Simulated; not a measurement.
Reactions of C2H5BS (`BC(C)=S`).

Calculated with an electronic-structure code (gas phase, PBE0-D4/def2-TZVP geometries, no zero-point term in ΔE). CCSD(T)/CBS is the MP2 limit (def2-TZVPP, def2-QZVPP) plus CCSD(T) − MP2 in def2-TZVPP, frozen cores. This one scheme is used for every species. Functionals use def2-TZVPP. Triplets are unrestricted, without spin–orbit coupling. For Br outer-core shells are correlated without core-valence functions, which leaves a few kJ/mol of doubt a bond. Scalar relativity is left out up to krypton. One conformer a species, not always the lowest. Close contacts that the SMILES don't draw, and that count in the energies: S···B 2.13 Å in `BC(C)=S`; S···B 2.17 Å in `BC=S`; O···B 1.75 Å in `BC(C)=O`; S···B 2.24 Å in `CBC(C)=S`.

```json
{"reaction": "`BC(C)=S` + `O[Si]Br` → `CO[Si]Br` + `BC=S`", "PBE-D4 (kJ/mol)": "90", "MP2/CBS(def2) (kJ/mol)": "93"}
{"reaction": "`BC(C)=S` → `BC=S` + `[CH2]` (triplet)", "PBE-D4 (kJ/mol)": "485", "MP2/CBS(def2) (kJ/mol)": "487"}
{"reaction": "`BC(C)=S` + `O[SiH2]O` → `CC(=S)O[SiH2]O` + BH₃", "PBE-D4 (kJ/mol)": "96", "MP2/CBS(def2) (kJ/mol)": "86"}
{"reaction": "`BC(C)=S` + `BC(C)=O` → `BBC(C)=O` + `CC=S`", "PBE-D4 (kJ/mol)": "57", "MP2/CBS(def2) (kJ/mol)": "58"}
{"reaction": "`BC(C)=S` + `O[SiH2]S[SiH3]` → `BO[SiH2]S[SiH3]` + `CC=S`", "PBE-D4 (kJ/mol)": "-68", "MP2/CBS(def2) (kJ/mol)": "-90"}
{"reaction": "`BC(C)=S` + `CCC(C)CO` → `CBC(C)=S` + `CCCCO`", "PBE-D4 (kJ/mol)": "-37", "MP2/CBS(def2) (kJ/mol)": "-35"}
{"reaction": "`BC(C)=S` → `BSC=C`", "PBE-D4 (kJ/mol)": "-42", "MP2/CBS(def2) (kJ/mol)": "-54"}
{"reaction": "`BC(C)=S` + `CCNC` → `BN(C)CC` + `CC=S`", "PBE-D4 (kJ/mol)": "-96", "MP2/CBS(def2) (kJ/mol)": "-114"}
{"reaction": "`BC(C)=S` + `B1N[SiH2]1` → `BN1B[SiH2]1` + `CC=S`", "PBE-D4 (kJ/mol)": "-22", "MP2/CBS(def2) (kJ/mol)": "-46"}
{"reaction": "`BC(C)=S` + `OB(Cl)Cl` → `COB(Cl)Cl` + `BC=S`", "PBE-D4 (kJ/mol)": "92", "MP2/CBS(def2) (kJ/mol)": "94"}
```

(1) Give the CCSD(T)/CBS values in the same order. (An estimate is asked.)

Largest T1 diagnostic: 0.021, for `BC=S`.

## Answers

(1) Computed: 85, 470, 81, 42, -96, -36, -59, -118, -50, 86 kJ/mol.

Wall times of runs on species here (3 to 18 atoms): PBE-D4/def2-TZVPP single point (23 runs), 0.5 to 12 s each on 2 to 4 threads, plus one NVIDIA H100 GPU for 2 of the runs; CCSD(T)/def2-QZVPP single point (4 runs), 4.6 s to 3.9 min each on 2 threads, plus one NVIDIA H100 GPU for one of the runs; MP2/def2-QZVPP single point (19 runs), 3.5 to 73 s each on 2 to 4 threads, plus one NVIDIA H100 GPU for 2 of the runs; PBE0-D4/def2-TZVP vibrational analysis (18 runs), 1.9 s to 17 min each on 2 to 4 threads. They ran on various AMD EPYC, Arm Neoverse and Intel Xeon processors (where recorded). Some hosts and some GPUs were shared with other jobs. The program was a development build.
